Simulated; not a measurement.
```yaml
crystal:
  periodic: [false, false, false]
  atoms:
    - {symbol: Co, position_ang: [0.033463, 0.043971, -0.040454]}
    - {symbol: S, position_ang: [-0.429932, 0.354984, 2.134204]}
    - {symbol: C, position_ang: [0.933154, 0.568254, 3.127202]}
    - {symbol: C, position_ang: [0.594335, 0.732306, 4.594009]}
    - {symbol: C, position_ang: [2.294303, 0.599388, 2.779295]}
    - {symbol: C, position_ang: [2.938901, 0.479988, 1.535713]}
    - {symbol: C, position_ang: [4.452315, 0.539814, 1.539821]}
    - {symbol: S, position_ang: [2.269239, 0.248513, -0.007851]}
    - {symbol: H, position_ang: [1.178247, 1.561225, 5.043962]}
    - {symbol: H, position_ang: [-0.483887, 0.926908, 4.746748]}
    - {symbol: H, position_ang: [0.855492, -0.195090, 5.147753]}
    - {symbol: H, position_ang: [2.978589, 0.750598, 3.632828]}
    - {symbol: H, position_ang: [4.806526, 1.427482, 2.103710]}
    - {symbol: H, position_ang: [4.865179, 0.579782, 0.514680]}
    - {symbol: H, position_ang: [4.866704, -0.358720, 2.045500]}
    - {symbol: S, position_ang: [-2.146879, -0.440101, -0.270147]}
    - {symbol: C, position_ang: [-3.152796, 0.910534, -0.501964]}
    - {symbol: C, position_ang: [-4.621841, 0.559775, -0.613650]}
    - {symbol: C, position_ang: [-2.813778, 2.271624, -0.588170]}
    - {symbol: C, position_ang: [-1.571519, 2.926325, -0.520376]}
    - {symbol: C, position_ang: [-1.586594, 4.436969, -0.628722]}
    - {symbol: S, position_ang: [-0.018108, 2.272823, -0.308180]}
    - {symbol: H, position_ang: [-5.095253, 1.107034, -1.454605]}
    - {symbol: H, position_ang: [-4.774537, -0.526100, -0.759494]}
    - {symbol: H, position_ang: [-5.153219, 0.857824, 0.315786]}
    - {symbol: H, position_ang: [-3.675125, 2.946273, -0.739321]}
    - {symbol: H, position_ang: [-2.163110, 4.758180, -1.520962]}
    - {symbol: H, position_ang: [-0.564838, 4.854863, -0.694845]}
    - {symbol: H, position_ang: [-2.085009, 4.877275, 0.261482]}
    - {symbol: S, position_ang: [0.290141, -2.120934, 0.495106]}
    - {symbol: C, position_ang: [0.491496, -3.162128, -0.833604]}
    - {symbol: C, position_ang: [0.623759, -4.620160, -0.446009]}
    - {symbol: C, position_ang: [0.536278, -2.859791, -2.205147]}
    - {symbol: C, position_ang: [0.436732, -1.636751, -2.891223]}
    - {symbol: C, position_ang: [0.502405, -1.692649, -4.403391]}
    - {symbol: S, position_ang: [0.226151, -0.068459, -2.274336]}
    - {symbol: H, position_ang: [1.440083, -5.108186, -1.017030]}
    - {symbol: H, position_ang: [0.818950, -4.740890, 0.636184]}
    - {symbol: H, position_ang: [-0.316964, -5.161345, -0.685237]}
    - {symbol: H, position_ang: [0.676655, -3.737814, -2.860248]}
    - {symbol: H, position_ang: [1.397553, -2.259568, -4.733507]}
    - {symbol: H, position_ang: [0.535406, -0.682167, -4.851435]}
    - {symbol: H, position_ang: [-0.388649, -2.221858, -4.804064]}
basis:
  gaussian: {orbitals: def2-SVP}
magnetization: {spin_polarized: false, initial_magnetization: 4}
hamiltonian: {xc: hf}
correlation: {method: sc_nevpt2, active_space: {window: {electrons: 6, orbitals: 5}, shells: [{species: Co, l: d, shell: 3}], states: [{multiplicity: 5, weights: [1, 1, 1, 1, 1]}, {multiplicity: 3, weights: [1, 1, 1, 1, 1, 1, 1, 1, 1, 1, 1, 1]}, {multiplicity: 1, weights: [1, 1, 1, 1, 1, 1]}]}}
scf: {omitted_lower_state_checks: [starts]}
```

```sh
$ dft run in.yaml --threads 2 --pin off --events-out ev --progress --plain --max-ram 20480MiB --backend cuda --devices 0, --max-vram 18GiB
```

(1) Does this run fit into the memory that it is given?

## Answers

(1) No. It has 454 basis functions, and the program plans for 23 GiB where 20 GiB are given.

Cost: the run behind this (43 atoms in its input) lasted 38 s of wall time on one NVIDIA H100 GPU, with 2 threads of AMD EPYC 7R13. The host and GPU were shared with other jobs. The program was a development build.
